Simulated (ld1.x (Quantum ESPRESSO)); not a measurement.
## Configuration tests for platinum (Pt) (ultrasoft)

ld1.x (Quantum ESPRESSO) 7.5 input, shortened:

```
&input
   title='Pt', zed=78., rel=1, dft='PBESOL', iswitch=3,
   config='[Xe] 4f14 5d10 6s0 6p0'
 /
 &inputp
   pseudotype=3, tm=.true., lloc=-1, rcloc=1.00,
   nlcc=.true., rcore=0.65
 /
6
5S  1  0   2.00   0.00  1.25  1.30  0.0
6S  2  0   0.00   0.00  1.25  1.30  0.0
5P  2  1   6.00   0.00  1.50  1.70  0.0
6P  3  1   0.00   0.00  1.50  1.70  0.0
5D  3  2  10.00   0.00  1.25  1.70  0.0
5D  3  2   0.00   1.80  1.25  1.70  0.0
 &test
   configts(1)='5s2 5p6 5d10 6s0 6p0'
 /
```

Energies are relative to the spin-unpolarised reference configuration 5s2 5p6 5d10 6s0 6p0; without spin polarisation the order of configurations can differ from experiment. Not all tests gave a result: test run stopped at test 4 of 7 (negative rho).

Its overlap operator is not positive definite in a basis up to 400 Ry (lowest eigenvalue p -0.24), so the file is unfit for use: the generalised eigenproblem breaks down once the basis is large enough, and its test numbers describe a broken file.

```json
{"valence configuration": "5s2 5p6 5d9 6s1 6p0", "charge": "0", "ΔE all-electron (eV)": "0.011", "error AE − PS (meV)": "-2058"}
{"valence configuration": "5s2 5p6 5d9 6s0 6p0", "charge": "+1", "ΔE all-electron (eV)": "9.236", "error AE − PS (meV)": "+1.3"}
{"valence configuration": "5s2 5p6 5d8 6s0 6p0", "charge": "+2", "ΔE all-electron (eV)": "29.232", "error AE − PS (meV)": "+6.6"}
```

These tests converged, but a pseudo level misses the all-electron one widely, so the file describes the atom poorly there or has found another state: 5s2 5p6 5d9 6s1 6p0: 6s by 1.6 eV (a node warning on the way); 5s2 5p6 5d9 6s0 6p0: empty 6s by 2.5 eV; 5s2 5p6 5d8 6s0 6p0: empty 6s by 3.3 eV.

A Bessel basis up to 400 Ry misses an occupied level by 3.06 Ry, so cutoffs and ghosts were not judged.

Cost: the run behind this took 2.6 s of wall time on one thread (processor not recorded).
